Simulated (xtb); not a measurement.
C5H15BN3, charge -1, singlet, at a GFN2-xTB geometry (a state made from the parent by changing its charge); xtb with GFN1-xTB with ALPB(water).

xtb was given this input:
```
$ xtb mol.xyz --gfn 1 --chrg -1 --alpb water --json

# file mol.xyz
24

C      0.82234992    -1.85907293    -1.83249116
N     -0.21496222    -1.14750505    -1.18903450
B     -0.13302068    -0.22164444    -0.21059546
N     -1.36468441     0.51178339     0.19941677
C     -1.56335269     0.98483549     1.53170800
C     -2.58995172     0.23291338    -0.48128805
N      1.07970432     0.28556758     0.58545128
C      2.18278150    -0.58241049     0.84729881
C      1.49673169     1.63431705     0.36712916
H      1.03584478    -2.83906792    -1.34910707
H      0.52474368    -2.09989070    -2.87564024
H      1.80908313    -1.34171669    -1.91275670
H     -2.20838032     0.30787278     2.13306412
H     -2.05584836     1.97711490     1.54161557
H     -0.59950197     1.06571669     2.02799652
H     -3.16287702     1.15890243    -0.67827315
H     -3.25505786    -0.44315568     0.09234644
H     -2.33124032    -0.25296230    -1.41833047
H      2.98561914    -0.53444333     0.08091698
H      2.66063814    -0.32741726     1.81588458
H      1.82782067    -1.60938767     0.89936632
H      0.62523077     2.24518958     0.14187961
H      1.99984568     2.04879542     1.26374127
H      2.21742703     1.74025541    -0.47470176
```

Predict the main parts of the log of this xtb run.


```
   ID    Z sym.   atoms
    1    6 C      1, 5, 6, 8, 9
    2    7 N      2, 4, 7
    3    5 B      3
    4    1 H      10-24

           -------------------------------------------------
          |                Calculation Setup                |
           -------------------------------------------------

           -------------------------------------------------
          |                 G F N 1 - x T B                 |
           -------------------------------------------------

      * Solvation model:               ALPB
        Solvent                        water
        Parameter file                 internal GFN1-xTB/ALPB
        Dielectric constant                8.0200E+01
        Reference state                gsolv [1 M gas/solution]
        Free energy shift                  4.2456E-03 Eh       2.6642E+00 kcal/mol
        Temperature                        2.9815E+02 K
        Density                            1.0000E+00 kg/L
        Solvent mass                       1.8000E+01 g/mol
        Interaction kernel             P16
        Born radius scaling (c1)           1.9452E+00
        Born radii integrator          GBOBC
        Born offset                        0.0000E+00 a0       0.0000E+00 AA
        H-bond correction              true
        Ion screening                  false
        Surface tension                    1.0000E-05 Eh       1.5569E+01 dyn/cm
        Grid points                               230 per atom

          ...................................................
          :                      SETUP                      :
          :.................................................:
          :  # basis functions                  66          :
          :  # atomic orbitals                  66          :
          :  # shells                           48          :
          :  # electrons                        54          :
          :  # halogen bonds                     0          :
          :  max. iterations                   250          :
          :  Hamiltonian                  GFN1-xTB          :
          :  restarted?                      false          :
          :  GBSA solvation                   true          :
          :  PC potential                    false          :
          :  electronic temp.          300.0000000     K    :
          :  accuracy                    1.0000000          :
          :  -> integral cutoff          0.2500000E+02      :
[...]
         :: total energy             -29.950517771173 Eh    ::
[...]
    24H    -0.01986  0.03904   1.020  0.000  0.000

Wiberg/Mayer (AO) data.
largest (>0.10) Wiberg bond orders for each atom

 ---------------------------------------------------------------------------
     #   Z sym  total        # sym  WBO       # sym  WBO       # sym  WBO
 ---------------------------------------------------------------------------
     1   6 C    3.992 --     2 N    1.031    11 H    0.982    10 H    0.976
                            12 H    0.969
     2   7 N    2.870 --     3 B    1.578     1 C    1.031
     3   5 B    3.487 --     2 N    1.578     4 N    0.941     7 N    0.838
     4   7 N    3.095 --     5 C    0.999     6 C    0.999     3 B    0.941
     5   6 C    3.988 --     4 N    0.999    14 H    0.985    15 H    0.982
                            13 H    0.977
     6   6 C    3.986 --     4 N    0.999    16 H    0.985    18 H    0.979
                            17 H    0.979
     7   7 N    3.019 --     8 C    1.004     9 C    0.998     3 B    0.838
     8   6 C    3.989 --     7 N    1.004    21 H    0.987    20 H    0.983
                            19 H    0.975
     9   6 C    3.989 --     7 N    0.998    22 H    0.986    23 H    0.984
                            24 H    0.976
    10   1 H    1.025 --     1 C    0.976
    11   1 H    1.040 --     1 C    0.982
    12   1 H    1.010 --     1 C    0.969
    13   1 H    1.009 --     5 C    0.977
    14   1 H    1.017 --     5 C    0.985
    15   1 H    1.030 --     5 C    0.982
    16   1 H    1.016 --     6 C    0.985
    17   1 H    1.009 --     6 C    0.979
    18   1 H    1.048 --     6 C    0.979
    19   1 H    1.013 --     8 C    0.975
    20   1 H    1.018 --     8 C    0.983
    21   1 H    1.018 --     8 C    0.987
    22   1 H    1.023 --     9 C    0.986
    23   1 H    1.017 --     9 C    0.984
    24   1 H    1.010 --     9 C    0.976
 ---------------------------------------------------------------------------

Topologies differ in total number of bonds
Writing topology from bond orders to xtbtopo.mol

 dipole moment from electron density (au)
     X       Y       Z
   0.6514   1.0507   1.1839  total (Debye):    4.351

           -------------------------------------------------
          | TOTAL ENERGY              -29.950517771173 Eh   |
          | GRADIENT NORM               0.048939576819 Eh/α |
          | HOMO-LUMO GAP               4.899447512053 eV   |
           -------------------------------------------------

normal termination of xtb
```
